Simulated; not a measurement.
The gradient vanishes at this geometry of HOSi, reached from a start meant as its isomer HSiO but with the O and Si positions exchanged.

```xyz
3

O     -0.2342     0.4189    -0.0035
Si     1.2485    -0.2839     0.0227
H     -1.0144    -0.1349    -0.0191
```
Charge 0, spin multiplicity 2.

Problem. Is this stationary point a minimum or a saddle point for r2SCAN0/def2-TZVP, unrestricted? Give the evidence from the Hessian.

Solution. Minimum. Harmonic wavenumbers (cm⁻¹): 773, 901, 3907. The intended structure (SMILES O=[SiH]) lies 9.94 kcal/mol higher at this level. At this point <S²> = 0.76.
